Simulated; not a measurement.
Ideal-gas functions of `OB(F)O[SiH3]` at 298.15 K and 1 bar, from a frequency run at PBE0-D4/def2-TZVP.

Molar mass 93.93 g/mol, point group Cs (symmetry number 1), electronic degeneracy 1, moments of inertia 54.57, 220.914, 269.538 u Å². Harmonic wavenumbers (cm⁻¹, unscaled): 67, 99, 109, 401, 467, 529, 678, 702, 732, 762, 952, 955, 965, 998, 1051, 1418, 1492, 2240, 2243, 2258, 3900.

Use S(trans) = R[1.5 ln M + 2.5 ln T − 1.1517]; rotational temperatures θ = 24.2544 K / I; S(rot) = R[ln(√π/σ · √(T³/θAθBθC)) + 1.5]; for each mode x = 1.438777 ν̃/T, S = R[x/(eˣ − 1) − ln(1 − e⁻ˣ)] and H = RT x/(eˣ − 1); 1 cm⁻¹ = 0.0119627 kJ/mol; R = 8.31446 J/(mol·K).

**Question.** By hand: the entropy, in J/(mol·K).

**Answer.** Translation 165.5. Rotation: θ = 0.4445, 0.1098, 0.09 K, giving 110.9. Vibration, mode by mode: 17.74, 14.53, 13.75, 4.01, 3.12, 2.47, 1.39, 1.27, 1.13, 1.01, 0.47, 0.47, 0.45, 0.39, 0.32, 0.07, 0.05, 0.00, 0.00, 0.00, 0.00, in all 62.7. Electronic 0.0. Sum 339.1 J/(mol·K).

**Question.** By hand: H − E and G − E in kJ/mol, counted from the electronic energy.

**Answer.** Zero-point energy ½ × 23018 × 0.0119627 = 137.7; thermal vibration 9.6; translation, rotation and pV give 4 RT = 9.9. H − E = 157.2 kJ/mol, and G − E = 157.2 − 298.15 × 339.1/1000 = 56.1 kJ/mol.

Vibration gives 18 % of the entropy, 46.0 J/(mol·K) of it from the modes under 150 cm⁻¹: soft modes count most, and the harmonic formula is weakest for them. The sum counts one conformer and one mirror image; others add a mixing term.

Wall-clock times of runs on this molecule (9 atoms): PBE0-D4/def2-TZVP relaxation, 56 s; PBE0-D4/def2-TZVP vibrational analysis, 4.2 min. They ran on 2 threads (processor not recorded). The program was a development build.
